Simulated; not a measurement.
**Energy profile**

The step: C₂H₆Mg ([CH3][Mg][CH3]) + H₂O → CH₄MgO ([CH3][Mg][OH]) + CH₄; bonds formed: C2–H4; dative contacts that become bonds: Mg1–O5; bonds broken: Mg1–C2, H4–O5 (atoms numbered as in the saddle structure below).

Mg1  (-0.238, -0.132, -0.336)
C2  (0.740, 0.899, 1.389)
C3  (-0.564, -2.063, -1.039)
H4  (0.057, 1.660, 0.225)
O5  (-0.574, 1.765, -0.718)
H6  (1.732, 0.437, 1.302)
H7  (0.924, 1.895, 1.809)
H8  (0.202, 0.358, 2.179)
H9  (-0.755, -2.082, -2.117)
H10  (-1.429, -2.530, -0.556)
H11  (0.293, -2.718, -0.852)
H12  (-0.388, 2.512, -1.287)
(Å)

Electronic energies by CCSD(T) at an estimated basis limit (MP2 extrapolated from triple and quadruple zeta, plus CCSD(T) − MP2 in triple zeta), on PBE0-D4/def2-TZVP structures; C₂H₈MgO, closed shell; no counterpoise correction. Basis: def2-TZVPP and def2-QZVPP; cores frozen in the correlated methods. The outer core shell of Li, Na, Mg and K is correlated. The def2 sets are not built for correlating such inner shells, so the correlated values are less sure here. Extrapolation: Hartree–Fock as exp(−7.88 √X), correlation as X^−2.97.

Q: Give the profile in kJ/mol, counted from the separated reactants. (Judge from chemistry; the value comes from the calculation.)

A: Computed:
```
                                                                                                                    point  kJ/mol
separated: C₂H₆Mg (linked as [CH3][Mg][CH3]; Mg1, C2, C3, H6, H7, H8, H9, H10, H11; singlet) + H₂O (H4, O5, H12; singlet)     0.0
                                                                                                          start structure   -64.8
                                                                                                                   saddle   -28.3
                                                                                                            end structure  -156.7
 separated: CH₄MgO (linked as [CH3][Mg][OH]; Mg1, C3, O5, H9, H10, H11, H12; singlet) + CH₄ (C2, H4, H6, H7, H8; singlet)  -142.3
```
The saddle lies below the separated reactants: the barrier is submerged.

No T1 diagnostic of these runs exceeds 0.011.

For scale, one of the runs: CCSD(T)/def2-TZVPP, 237 basis functions, launched by `dft run in.yaml --threads 4 --pin off --events-out ev --progress --plain --max-ram 9574MiB`. The run took 74 s on 4 CPU threads of an Intel Xeon Platinum 8375C (shared host), with 4.9 GiB of host memory at its peak.
